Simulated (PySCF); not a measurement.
Species: C₄H₁₃OPSi₂.
SMILES: `OCP1C[C@@H]([SiH3])[C@@H]1[SiH3]`

Level of theory: PySCF 2.14.0, density-fitted response routines, TDDFT CAM-B3LYP/def2-SVPD, vertical, gas phase, core orbitals frozen in the response. One conformer (not necessarily the lowest) at the PBE0-D3(BJ)/def2-SVP geometry, without solvent, vibrations or thermal averaging.

List the vertical singlet excitations with oscillator strengths and describe the spectrum.

| state | E (eV) | λ (nm) | f | main configurations (H = HOMO, L = LUMO) |
| --- | --- | --- | --- | --- |
| S1 | 5.39 | 229.9 | 0.034 | H→L (84%) |
| S2 | 5.94 | 208.9 | 0.072 | H→L+1 (41%), H→L+2 (40%) |
| S3 | 6.39 | 194.1 | 0.0080 | H-1→L (60%), H→L+2 (14%), H→L+1 (11%) |
| S4 | 6.46 | 192.0 | 0.019 | H→L+1 (31%), H-1→L (28%), H→L+2 (24%) |
| S5 | 6.87 | 180.4 | 0.031 | H→L+6 (34%), H→L+8 (19%), H→L+5 (10%) |
| S6 | 6.97 | 177.9 | 0.0053 | H→L+6 (31%), H→L+5 (19%), H→L+3 (18%) |
| S7 | 7.04 | 176.1 | 0.0004 | H-1→L+2 (54%), H-1→L+1 (15%) |
| S8 | 7.27 | 170.5 | 0.047 | H→L+7 (40%), H→L+5 (26%), H→L+8 (8%) |
| S9 | 7.29 | 170.0 | 0.034 | H→L+3 (23%), H-2→L (20%), H→L+7 (20%) |
| S10 | 7.38 | 168.1 | 0.048 | H-2→L (49%), H→L+7 (11%) |

Triplets (Tamm–Dancoff): T1 4.48 eV, H→L (71%); T2 5.04 eV, H→L+2 (39%), H→L+1 (27%); T3 6.08 eV, H-1→L (77%); T4 6.29 eV, H→L+1 (37%), H→L+2 (25%), H→L+3 (10%).

The lowest singlet lies at 5.39 eV (230 nm, ultraviolet) and is of moderate strength; its leading configuration is HOMO→LUMO (84%). The most intense listed level is S2 at 5.94 eV (209 nm, f = 0.072), 0.54 eV above S1. Löwdin shares by element: HOMO phosphorus 49%, carbon 28% or more (atoms not listed hold the other 23%); LUMO phosphorus 23%, oxygen 17%, carbon 10% or more, hydrogen 9% or more (atoms not listed hold the other 42%). The listed states span 1.98 eV, and the widest gap between neighbours is 0.54 eV (S1 to S2). Orbital energies (eV): HOMO-3 -10.22, HOMO-2 -9.67, HOMO-1 -9.09, HOMO -7.89, LUMO 0.72, LUMO+1 1.01, LUMO+2 1.17. Weighted by f, the mean energy of these states is 6.64 eV. No computed singlet lies in the visible range (380 to 750 nm); the lowest, at 230 nm, stands 2.13 eV above its violet end (3.26 eV). All these states lie below the vertical ionisation energy of 8.47 eV (ΔSCF). The window holds the lowest 10 singlets.

Without π bonds the low states are Rydberg-like; a valence basis with one diffuse set may place them up to an eV too high.

Timing: the TDDFT CAM-B3LYP/def2-SVPD run behind this (21 atoms in its input) needed 3.9 min of wall time on one thread of AMD EPYC 9R14, with a peak memory of 1.5 GiB. The host was shared, so the time is rough.
